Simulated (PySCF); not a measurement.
Compound: phenylboronic acid, C₆H₇BO₂.
SMILES: `OB(O)c1ccccc1`

Torsions of this conformer, `[OH:1][B:2]([OH:3])[c:4]1[cH:5][cH:6][cH:7][cH:8][cH:9]1`: O1–B2–C4–C5 3°, H–O1–B2–O3 0°, H–O3–B2–O1 -179°.

The closed-shell ground state was solved at several levels (PySCF, density fitting, gas phase, non-relativistic). Geometry: PBE0-D3(BJ)/def2-SVP, one conformer, isolated molecule.

| level | basis functions | total energy (Eh) | HOMO (eV) | LUMO (eV) | gap (eV) | dipole (D) |
| --- | --- | --- | --- | --- | --- | --- |
| B3LYP/pcJ-1 | 313 | -408.2970 | -7.11 | -1.01 | 6.10 | 1.30 |
| CAM-B3LYP/def2-SVPD | 242 | -407.8050 | -8.59 | 0.13 | 8.72 | 1.29 |

Estimate the row for PBE0/pcSseg-1, a basis of 188 functions; the other rows only guide the guess.

Total energy -407.7569 Eh, HOMO -7.37 eV, LUMO -0.87 eV, gap 6.50 eV, dipole 1.28 D.

Over all these levels, which gives the widest orbital gap and which the narrowest?

CAM-B3LYP/def2-SVPD (range-separated hybrid) has the widest, 8.72 eV, and B3LYP/pcJ-1 (global hybrid, 20 % exact exchange) the narrowest, 6.10 eV. Functional and basis both differ between the two, so the spread mixes both effects.

How far do the dipole and the HOMO energy spread over the levels?

The dipole runs from 1.28 to 1.30 D (mean 1.29 D) and the HOMO from -8.59 to -7.11 eV.

Wall-clock times with 16 atoms in the input: PBE0/pcSseg-1 NMR shielding, 23 s; B3LYP/pcJ-1 indirect spin-spin coupling, 66 s; TDDFT CAM-B3LYP/def2-SVPD, 1.9 min. They ran on one thread (processor not recorded). This isn't a like-for-like benchmark.
